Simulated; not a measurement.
Es II, configuration [Xe] 4f14 5d10 5f13 6p6 7s1 (not the ground configuration).

Method: scalar-relativistic Kohn-Sham, PBE, spin-polarised, spherical densities, point nucleus; open shells are filled with parallel spins first (spin-orbit coupling, left out, can overturn this in heavy ions); computed with a radial shooting solver on a logarithmic mesh with Libxc functionals.

Energy parts (eV):
total: -920475.20
kinetic: 1124517.80
electron-nucleus: -2368653.79
Hartree: 338368.40
exchange-correlation: -14707.60

Orbitals (lengths in bohr, moments of r in powers of bohr):
| orbital | occ. | eigenvalue (eV) | <1/r> |
|---|---|---|---|
| 1s up | 1 | -139382.9 | 142.0 |
| 1s down | 1 | -139382.9 | 142.0 |
| 2s up | 1 | -26824.93 | 33.45 |
| 2s down | 1 | -26824.92 | 33.45 |
| 2p up | 3 | -21606.48 | 26.56 |
| 2p down | 3 | -21606.47 | 26.56 |
| 3s up | 1 | -6930.065 | 12.21 |
| 3s down | 1 | -6929.937 | 12.22 |
| 3p up | 3 | -5507.691 | 10.31 |
| 3p down | 3 | -5507.555 | 10.31 |
| 3d up | 5 | -4422.728 | 9.474 |
| 3d down | 5 | -4422.619 | 9.474 |
| 4s up | 1 | -1841.662 | 5.347 |
| 4s down | 1 | -1841.576 | 5.347 |
| 4p up | 3 | -1379.196 | 4.593 |
| 4p down | 3 | -1379.124 | 4.593 |
| 4d up | 5 | -965.9151 | 4.144 |
| 4d down | 5 | -965.8348 | 4.144 |
| 4f up | 7 | -545.2059 | 3.805 |
| 4f down | 7 | -545.0807 | 3.805 |
| 5s up | 1 | -424.5988 | 2.465 |
| 5s down | 1 | -424.2198 | 2.466 |
| 5p up | 3 | -277.3584 | 2.091 |
| 5p down | 3 | -276.8699 | 2.092 |
| 5d up | 5 | -137.1374 | 1.751 |
| 5d down | 5 | -136.5569 | 1.752 |
| 6s up | 0 | -65.2623 | 1.036 |
| 6s down | 0 | -64.6814 | 1.035 |
| 6p up | 3 | -31.8467 | 0.7897 |
| 6p down | 3 | -31.3109 | 0.7903 |
| 5f up | 7 | -11.0995 | 1.155 |
| 5f down | 6 | -10.4764 | 1.155 |
| 7s up | 1 | -9.9348 | 0.3573 |
| 7s down | 0 | -9.0905 | 0.3594 |
| 6d up | 0 | -6.8966 | 0.4306 |
| 6d down | 0 | -6.1562 | 0.4375 |

The highest occupied level is 7s up at -9.935 eV. The configuration is held as typed, so some empty levels lie below it. Spin moment in Bohr magnetons: 2. Summed over all electrons, <r^2> = 68.44 bohr^2, which gives a Langevin (diamagnetic) susceptibility term of -54.2 x 10^-6 cm^3/mol.

Cost: the calculation behind this took 0.34 s of wall time on one thread (processor not recorded).
